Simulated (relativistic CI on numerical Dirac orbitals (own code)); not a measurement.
## Radial parameters of No LXIV

Calculated at this level of theory: Dirac-Coulomb-Breit CI, separate exchange-only KLI orbitals for each configuration, a model potential for QED, unscaled Slater integrals (own radial code, finite nucleus).

Slater integrals F^k, G^k are unscaled and averaged over j, outside the closed core [Ar] 3d10; ζ comes from projecting the Hamiltonian with its Breit term on Σ l·s of the shell.

- 4s2 4p6 4d3: F^2(4d,4d) = 374660, F^4(4d,4d) = 255310, ζ(4d) = 323360 cm⁻¹; <r>(4d) = 0.2648, <r^2>(4d) = 0.08036 (bohr units).
- 4s2 4p6 4d2 4f: F^2(4d,4d) = 374470, F^4(4d,4d) = 255180, ζ(4d) = 323070, F^2(4d,4f) = 379800, F^4(4d,4f) = 245560, G^1(4d,4f) = 360010, G^3(4d,4f) = 256880, G^5(4d,4f) = 191430, ζ(4f) = 70984 cm⁻¹; <r>(4d) = 0.2649, <r^2>(4d) = 0.08045, <r>(4f) = 0.2415, <r^2>(4f) = 0.06562 (bohr units).
- 4s2 4p5 4d4: ζ(4p) = 2.8234e+06, F^2(4d,4d) = 374610, F^4(4d,4d) = 255280, F^2(4p,4d) = 373370, G^1(4p,4d) = 456820, G^3(4p,4d) = 293190, ζ(4d) = 322660 cm⁻¹; <r>(4p) = 0.264, <r^2>(4p) = 0.07944, <r>(4d) = 0.2648, <r^2>(4d) = 0.08037 (bohr units).

Problem. Give the Racah parameters of the d shell in 4s2 4p6 4d3.

Solution. B = F²/49 − 5F⁴/441 = 4751 cm⁻¹ and C = 35F⁴/441 = 20263 cm⁻¹.

Averages of the first 10 configurations, taken without configuration mixing, which lowers the lowest level and can move excited configurations by several eV; other configurations of the list can lie among them:

| Configuration | Parity | States | Average energy above the lowest level (eV) |
| --- | --- | --- | --- |
| 4s2 4p6 4d3 | even | 120 | 184.0 |
| 4s2 4p6 4d2 4f | odd | 630 | 563.5 |
| 4s2 4p5 4d4 | odd | 1260 | 700.8 |
| 4s 4p6 4d4 | even | 420 | 1256.0 |
| 4s 4p6 4d3 4f | odd | 3360 | 1631.8 |
| 4s2 4p6 4d 4f 5s | odd | 280 | 1755.3 |
| 4s2 4p6 4d2 5s | even | 90 | 1377.0 |
| 4s2 4p6 4d2 5p | odd | 270 | 1624.6 |
| 4s2 4p6 4d2 5d | even | 450 | 1866.4 |
| 4s2 4p5 4d3 5s | odd | 1440 | 1891.0 |

Run time: the run behind this took 1.7 s (wall time) on one thread of Intel Xeon Platinum 8375C (Ice Lake). The host was shared with other jobs.
